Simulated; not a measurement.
The numbers below are computed, except where a source is named.
Os3+, configuration [Xe] 4f14 5d4 6p1 (not the ground configuration).

Level of theory: Dirac Kohn-Sham, BLYP, spin-unpolarised, spherical densities, finite nucleus; open shells are shared between the two j in proportion to 2j + 1; Fermi nuclear charge, rms radius 5.4126 fm (a radial shooting solver on a logarithmic mesh with Libxc functionals).

Energy parts (hartree):
part                       energy
total                 -17277.0735
kinetic                19602.3690
electron-nucleus      -43185.3241
Hartree                 6646.5123
exchange-correlation    -340.6307

Orbitals (lengths in bohr, moments of r in powers of bohr; <r^-3> diverges for s and p1/2; r(max) is where P^2 peaks):
orbital,occ.,eigenvalue (hartree),<r^4>,<r^-3>,r(max)
1s1/2,2,-2711.325,5.126e-07,-,0.01103
2s1/2,2,-472.9947,0.00007586,-,0.06360
2p1/2,2,-453.0392,0.00004542,-,0.04710
2p3/2,4,-396.7538,0.00006778,17920,0.05415
3s1/2,2,-111.0736,0.002785,-,0.1790
3p1/2,2,-102.1196,0.002444,-,0.1674
3p3/2,4,-89.84589,0.003286,4098,0.1818
3d3/2,4,-74.80059,0.002209,711.6,0.1421
3d5/2,6,-72.14145,0.002417,599.3,0.1460
4s1/2,2,-24.47349,0.06437,-,0.4053
4p1/2,2,-20.71185,0.06966,-,0.4043
4p3/2,4,-17.82730,0.09344,964.3,0.4344
4d3/2,4,-11.64452,0.1166,148.1,0.4294
4d5/2,6,-11.11023,0.1278,122.0,0.4388
5s1/2,2,-4.66117,1.834,-,0.9128
5p1/2,2,-3.48913,2.662,-,0.9708
4f5/2,6,-3.28314,0.3044,23.65,0.4030
4f7/2,8,-3.17982,0.3240,22.51,0.4078
5p3/2,4,-3.02516,3.702,153.1,1.050
5d3/2,1.6,-1.45064,12.49,14.17,1.284
5d5/2,2.4,-1.40068,13.88,11.49,1.318
6p1/2,0.333333,-0.93133,105.1,-,2.504
6p3/2,0.666667,-0.86217,136.3,23.41,2.697

The highest occupied level is 6p3/2 at -23.461 eV. Summed over all electrons, <r^2> = 42.63 bohr^2, which gives a Langevin (diamagnetic) susceptibility term of -33.8 x 10^-6 cm^3/mol. The density falls to 0.001 e/bohr^3 at r = 3.99 bohr.

Run time: the run behind this needed 0.19 s on one thread (processor not recorded).
